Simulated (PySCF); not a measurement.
Isomers of C7H15NSi, mass 141.097 u with the commonest isotopes. Method used: PBE0/pcSseg-1 in PySCF (dipole) on a GFN2-xTB geometry, gas phase. One conformer each, none proved a minimum here; rigid rotors.

Task: Order these by out-of-plane moment Σ m c² = (Ia + Ib − Ic)/2, largest first.
A. `[CH2:1]=[C:2]([SiH3:3])/[CH:4]=[N:5]/[C:6]([CH3:7])([CH3:8])[CH3:9]` with C1–C2–C4–N5 180°
B. `[CH3:1][C:2]1=[CH:3][CH2:4][C@@H:5]([CH3:6])[C@H:7]1[NH:8][SiH3:9]` with C5–C7–N8–Si9 -141°, C2–C3–C4–C5 13°, C3–C4–C5–C6 -148°, C4–C5–C7–N8 -95°, C1–C2–C7–C5 166°
C. `[CH2:1]=[CH:2][CH2:3][C@@H:4]([CH3:5])[N:6]([SiH3:7])[CH:8]=[CH2:9]` with C1–C2–C3–C4 -116°, C2–C3–C4–C5 178°, C3–C4–N6–Si7 117°, C4–N6–C8–C9 172°
D. `[CH:1]#[C:2][C@@:3]([CH3:4])([CH2:5][CH2:6][CH3:7])[NH:8][SiH3:9]` with C2–C3–C5–C6 64°, C3–C5–C6–C7 -178°, C2–C3–N8–Si9 167°
E. `[CH2:1]=[C:2]([CH3:3])[Si@H:4](/[CH:5]=[CH:6]\[CH3:7])[NH:8][CH3:9]` with C1–C2–Si4–C5 -121°, C2–Si4–C5–C6 -81°, C2–Si4–N8–C9 175°
F. `[CH2:1]=[C:2]1[CH2:3][C@@H:4]([CH2:5][CH3:6])[C@H:7]1[NH:8][SiH3:9]` with C3–C4–C5–C6 -78°, C4–C7–N8–Si9 -92°, C1–C2–C3–C4 163°, C2–C3–C4–C5 -106°, C3–C4–C7–N8 -131°, C1–C2–C7–C4 -163°
G. `[CH2:1]=[CH:2][N:3]([SiH3:4])[C@H:5]([CH3:6])[C:7](=[CH2:8])[CH3:9]` with C1–C2–N3–Si4 7°, C2–N3–C5–C6 70°, N3–C5–C7–C8 118°

Result: C (129.88 u·Å²), G (128.01 u·Å²), E (100.40 u·Å²), D (83.39 u·Å²), A (58.38 u·Å²), F (36.75 u·Å²), B (31.43 u·Å²).

Task: Order these by rotational constant B, smallest first.
A. `[CH2:1]=[CH:2][CH2:3][C@@H:4]([CH3:5])[N:6]([SiH3:7])[CH:8]=[CH2:9]` with C1–C2–C3–C4 -116°, C2–C3–C4–C5 178°, C3–C4–N6–Si7 117°, C4–N6–C8–C9 172°
B. `[CH2:1]=[C:2]([CH3:3])[Si@H:4](/[CH:5]=[CH:6]\[CH3:7])[NH:8][CH3:9]` with C1–C2–Si4–C5 -121°, C2–Si4–C5–C6 -81°, C2–Si4–N8–C9 175°
C. `[CH:1]#[C:2][C@@:3]([CH3:4])([CH2:5][CH2:6][CH3:7])[NH:8][SiH3:9]` with C2–C3–C5–C6 64°, C3–C5–C6–C7 -178°, C2–C3–N8–Si9 167°
D. `[CH3:1][C:2]1=[CH:3][CH2:4][C@@H:5]([CH3:6])[C@H:7]1[NH:8][SiH3:9]` with C5–C7–N8–Si9 -141°, C2–C3–C4–C5 13°, C3–C4–C5–C6 -148°, C4–C5–C7–N8 -95°, C1–C2–C7–C5 166°
E. `[CH2:1]=[C:2]([SiH3:3])/[CH:4]=[N:5]/[C:6]([CH3:7])([CH3:8])[CH3:9]` with C1–C2–C4–N5 180°

Result: E (788.0 MHz), A (949.3 MHz), B (1018 MHz), C (1050 MHz), D (1142 MHz).

Task: Order these by rotational constant C, largest first.
A. `[CH:1]#[C:2][C@@:3]([CH3:4])([CH2:5][CH2:6][CH3:7])[NH:8][SiH3:9]` with C2–C3–C5–C6 64°, C3–C5–C6–C7 -178°, C2–C3–N8–Si9 167°
B. `[CH2:1]=[CH:2][N:3]([SiH3:4])[C@H:5]([CH3:6])[C:7](=[CH2:8])[CH3:9]` with C1–C2–N3–Si4 7°, C2–N3–C5–C6 70°, N3–C5–C7–C8 118°
C. `[CH2:1]=[C:2]([CH3:3])[Si@H:4](/[CH:5]=[CH:6]\[CH3:7])[NH:8][CH3:9]` with C1–C2–Si4–C5 -121°, C2–Si4–C5–C6 -81°, C2–Si4–N8–C9 175°
D. `[CH2:1]=[CH:2][CH2:3][C@@H:4]([CH3:5])[N:6]([SiH3:7])[CH:8]=[CH2:9]` with C1–C2–C3–C4 -116°, C2–C3–C4–C5 178°, C3–C4–N6–Si7 117°, C4–N6–C8–C9 172°
E. `[CH2:1]=[C:2]([SiH3:3])/[CH:4]=[N:5]/[C:6]([CH3:7])([CH3:8])[CH3:9]` with C1–C2–C4–N5 180°

Result: B (912.0 MHz), D (848.5 MHz), C (830.0 MHz), A (741.8 MHz), E (675.7 MHz).

```json
{"SMILES": "C#C[C@@](C)(CCC)N[SiH3]", "point group": "C1", "Ia (u·Å²)": "366.72", "Ib (u·Å²)": "481.37", "Ic (u·Å²)": "681.31", "κ": "-0.03", "μa (D)": "0.80", "μb (D)": "0.09", "μc (D)": "0.02"}
{"SMILES": "C=CC[C@@H](C)N([SiH3])C=C", "point group": "C1", "Ia (u·Å²)": "322.97", "Ib (u·Å²)": "532.39", "Ic (u·Å²)": "595.59", "κ": "-0.72", "μa (D)": "0.89", "μb (D)": "0.82", "μc (D)": "0.68"}
{"SMILES": "C=CN([SiH3])[C@H](C)C(=C)C", "point group": "C1", "Ia (u·Å²)": "280.00", "Ib (u·Å²)": "530.17", "Ic (u·Å²)": "554.15", "κ": "-0.91", "μa (D)": "0.92", "μb (D)": "0.76", "μc (D)": "0.45"}
{"SMILES": "C=C(C)[Si@H](/C=C\\C)NC", "point group": "C1", "Ia (u·Å²)": "313.43", "Ib (u·Å²)": "496.24", "Ic (u·Å²)": "608.87", "κ": "-0.52", "μa (D)": "0.65", "μb (D)": "0.24", "μc (D)": "0.90"}
{"SMILES": "CC1=CC[C@@H](C)[C@H]1N[SiH3]", "point group": "C1", "Ia (u·Å²)": "292.64", "Ib (u·Å²)": "442.72", "Ic (u·Å²)": "672.51", "κ": "-0.20", "μa (D)": "0.68", "μb (D)": "0.37", "μc (D)": "0.25"}
{"SMILES": "C=C([SiH3])/C=N/C(C)(C)C", "point group": "Cs", "Ia (u·Å²)": "223.30", "Ib (u·Å²)": "641.33", "Ic (u·Å²)": "747.88", "κ": "-0.86", "μa (D)": "1.18", "μb (D)": "1.97", "μc (D)": "0.00"}
{"SMILES": "C=C1C[C@@H](CC)[C@H]1N[SiH3]", "point group": "C1", "Ia (u·Å²)": "333.48", "Ib (u·Å²)": "484.71", "Ic (u·Å²)": "744.68", "κ": "-0.13", "μa (D)": "0.88", "μb (D)": "0.43", "μc (D)": "0.25"}
```

Time and hardware: 7 timed runs behind this (PBE0/pcSseg-1 NMR shielding; inputs of 24 atoms) needed 43 s to 4.4 min of wall time each (median 97 s), on one thread of various Arm Neoverse and Intel Xeon processors. The hosts were shared, so the times are rough.
